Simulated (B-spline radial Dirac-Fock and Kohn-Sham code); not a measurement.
Electron momentum distribution of Am⁶⁰⁺: Compton profiles

System: the Am⁶⁰⁺ ion, configuration [Ar] 3d10 4s2 4p5.

Method: the impulse approximation on Dirac-Fock orbitals of the configuration average with a finite nucleus. Computed with a radial B-spline solver. pz is in atomic units of momentum; subshell profiles are per electron, for a selection of subshells; open shells are spread over both j values by their weights.

| pz | J total | J 1s1/2 | J 2p3/2 | J 3d3/2 | J 4p3/2 |
| --- | --- | --- | --- | --- | --- |
| 0 | 1.185 | 0.00706 | 0.0146 | 0.0227 | 0.0631 |
| 0.5 | 1.182 | 0.00706 | 0.0146 | 0.0227 | 0.0631 |
| 0.6 | 1.181 | 0.00706 | 0.0146 | 0.0227 | 0.0631 |
| 0.8 | 1.178 | 0.00706 | 0.0146 | 0.0227 | 0.0631 |
| 1 | 1.174 | 0.00705 | 0.0146 | 0.0227 | 0.0630 |
| 1.2 | 1.169 | 0.00705 | 0.0146 | 0.0227 | 0.0630 |
| 1.4 | 1.163 | 0.00705 | 0.0146 | 0.0227 | 0.0629 |
| 1.6 | 1.157 | 0.00705 | 0.0146 | 0.0227 | 0.0628 |
| 1.8 | 1.149 | 0.00705 | 0.0146 | 0.0227 | 0.0626 |
| 2 | 1.141 | 0.00705 | 0.0146 | 0.0227 | 0.0623 |
| 2.5 | 1.117 | 0.00705 | 0.0146 | 0.0227 | 0.0613 |
| 3 | 1.087 | 0.00704 | 0.0146 | 0.0227 | 0.0596 |
| 4 | 1.016 | 0.00703 | 0.0146 | 0.0227 | 0.0540 |
| 5 | 0.9345 | 0.00701 | 0.0146 | 0.0227 | 0.0456 |
| 7 | 0.7721 | 0.00697 | 0.0146 | 0.0225 | 0.0260 |
| 10 | 0.5979 | 0.00688 | 0.0143 | 0.0216 | 0.00895 |
| 15 | 0.4165 | 0.00668 | 0.0134 | 0.0176 | 0.00653 |
| 20 | 0.2698 | 0.00640 | 0.0119 | 0.0118 | 0.00322 |
| 30 | 0.1189 | 0.00570 | 0.00770 | 0.00376 | 0.000530 |
| 40 | 0.06082 | 0.00490 | 0.00425 | 0.00104 | 0.000474 |
| 60 | 0.02096 | 0.00336 | 0.00110 | 9.69e-05 | 0.000162 |
| 100 | 0.005119 | 0.00140 | 9.15e-05 | 2.65e-06 | 1.26e-05 |

J(0) = 1.185. The 4p3/2 subshell gives the largest part, 18 %.

Mean momentum ⟨p⟩ by subshell (a.u.): 1s1/2 119, 2s1/2 42.2, 2p1/2 54.5, 2p3/2 43.0, 3s1/2 21.3, 3p1/2 25.2, 3p3/2 21.8, 3d3/2 26.0, 3d5/2 25.1, 4s1/2 13.1, 4p1/2 14.7, 4p3/2 13.4.
